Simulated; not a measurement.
The numbers below are computed, except where a source is named.
All-electron atom: Rf+ in [Rn] 5f14 6d1 7s2. Code: a radial shooting solver on a logarithmic mesh with Libxc functionals. Model: Dirac Kohn-Sham, PBE, spin-unpolarised, spherical densities, point nucleus; open shells are shared between the two j in proportion to 2j + 1.

Radial electron density D(r) = 4 pi r^2 rho(r):

```
   r/bohr * D(r) (the largest magnitude, 207, reaches the edge; | marks zero)
 0.002343 |                            *
 0.002728 |                                *
 0.003201 |                                   *
 0.003727 |                                       *
 0.004373 |                                          *
 0.005132 |                                            *
 0.005974 |                                             *
 0.007011 |                                              *
 0.008228 |                                             *
 0.009578 |                                           *
  0.01124 |                                         *
  0.01319 |                                       *
  0.01536 |                                       *
  0.01802 |                                        *
  0.02115 |                                           *
  0.02462 |                                                *
  0.02889 |                                                    *
   0.0339 |                                                      *
  0.03947 |                                                     *
  0.04632 |                                                 *
  0.05435 |                                             *
  0.06327 |                                            *
  0.07425 |                                               *
  0.08644 |                                                    *
   0.1014 |                                                      *
    0.119 |                                                  *
   0.1386 |                                          *
   0.1626 |                                    *
   0.1908 |                                     *
   0.2222 |                                        *
   0.2607 |                                        *
    0.306 |                                *
   0.3562 |                      *
    0.418 |                *
   0.4905 |               *
   0.5711 |               *
   0.6701 |             *
   0.7864 |          *
   0.9155 |        *
    1.074 |     *
    1.261 |   *
    1.468 |  *
    1.722 | *
    2.005 |*
    2.353 |*
    2.761 *
    3.215 *
    3.772 *
    4.427 *
    5.154 *
    6.048 *
    7.097 *
    8.262 *
    9.696 *
```

D(r) has 5 maxima, at r = 0.00674, 0.0347, 0.0990, 0.239, 0.540 bohr, and minima at 0.0150, 0.0613, 0.173, 0.491 bohr, inside which lie 2.15, 10.70, 30.41, 64.08 electrons.

Time and hardware: the calculation behind this took 0.32 s of wall time on one thread (processor not recorded).
